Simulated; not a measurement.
C₂H₅BOSe (`BC(=[Se])CO`). Charge 0, multiplicity 1.

```xyz
10

B     0.028    1.171   -1.309
C    -0.136    0.083   -0.258
Se   -1.253   -0.795   -1.335
C     0.336   -0.332    1.063
O    -0.185   -1.512    1.578
H    -0.681    2.133   -1.271
H     0.949    1.114   -2.070
H     0.128    0.497    1.757
H     1.437   -0.375    0.987
H    -0.624   -1.984    0.857
```

Problem. List the harmonic frequencies (cm⁻¹, unscaled) at PBE0-D4/def2-TZVP. (Estimate.)

Solution. Computed: 111, 132, 173, 223, 271, 519, 555, 640, 756, 897, 916, 994, 1118, 1168, 1231, 1252, 1333, 1402, 1450, 2574, 2657, 2962, 3015, 3741.

Problem. Is this a minimum?

Solution. Yes, all 24 modes are real.

Problem. Give the ideal-gas thermochemistry at 298.15 K and 1 bar (rigid rotor, harmonic oscillator; point group C1, symmetry number 1).

Solution. Zero-point energy 180.0 kJ/mol; H(298) − E = 200.0 kJ/mol; entropy 343.9 J/(mol·K), of which translation 170.0, rotation 113.3, vibration 60.6; G(298) − E = 97.4 kJ/mol.

Problem. Rotational constants (cm⁻¹)?

Solution. 0.1803, 0.08001, 0.05683.

Wall-clock times of runs on this molecule (10 atoms): PBE0-D4/def2-TZVP relaxation, 65 s; PBE0-D4/def2-TZVP vibrational analysis, 2.8 min. They ran on 4 threads of Arm Neoverse V1. The hosts were shared, and the program was a development build.
